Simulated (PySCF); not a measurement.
These 2 structures share the formula C6H11O2P. Method used: PBE0-D3(BJ)/def2-SVP geometry optimisation, gas phase in PySCF. Energies are electronic, without zero-point or thermal terms, for one conformer each. No frequencies were run at this level. Point groups hold within 0.08 Å.

Question: Order them by energy at this level, lowest first, and give relative energies in kJ/mol.
A. `[CH3:1][P:2]1(=[O:3])[CH2:4][CH2:5][C:6](=[O:7])[CH2:8][CH2:9]1` with C1–P2–C4–C5 -171°, P2–C4–C5–C6 59°, C4–C5–C6–O7 126°, C5–C6–C8–C9 55°
B. `[O:1]=[P:2]([OH:3])([CH:4]1[CH2:5][CH2:6]1)[CH:7]1[CH2:8][CH2:9]1` with O1–P2–O3–H -26°, O1–P2–C4–C5 -40°, O1–P2–C7–C8 -30°

Answer: A (0.0), B (104.8).

As drawn, the lower has a C=O bond, which the higher lacks; the higher has a three-membered ring and an O–H bond, which the lower lacks.

```json
{"SMILES": "CP1(=O)CCC(=O)CC1", "E (Eh)": "-726.15755", "E rel (kJ/mol)": "0.0", "dipole (D)": "3.64", "point group": "Cs", "A, B, C (MHz)": "2657, 994.0, 917.4"}
{"SMILES": "O=P(O)(C1CC1)C1CC1", "E (Eh)": "-726.11762", "E rel (kJ/mol)": "104.8", "dipole (D)": "2.61", "point group": "C1", "A, B, C (MHz)": "2612, 975.5, 910.6"}
```

How do the relative energies change in single points at PBE0/pcSseg-1 (no added dispersion term) on the same geometries?

```tsv
SMILES	PBE0-D3(BJ)/def2-SVP (kJ/mol)	PBE0/pcSseg-1 (kJ/mol)	shift
CP1(=O)CCC(=O)CC1	0.0	0.0	0.0
O=P(O)(C1CC1)C1CC1	104.8	102.7	-2.1
```

Each column counts from its own lowest isomer. The order is unchanged; the largest shift is 2.1 kJ/mol.

Wall times with 20 atoms in the input: PBE0/pcSseg-1 NMR shielding (2 runs), 24 to 40 s each; PBE0-D3(BJ)/def2-SVP geometry optimisation (2 runs), 91 s to 2.5 min each. They ran on one thread of AMD EPYC 9R45 or Arm Neoverse V1. This isn't a like-for-like benchmark. The hosts were shared with other jobs.
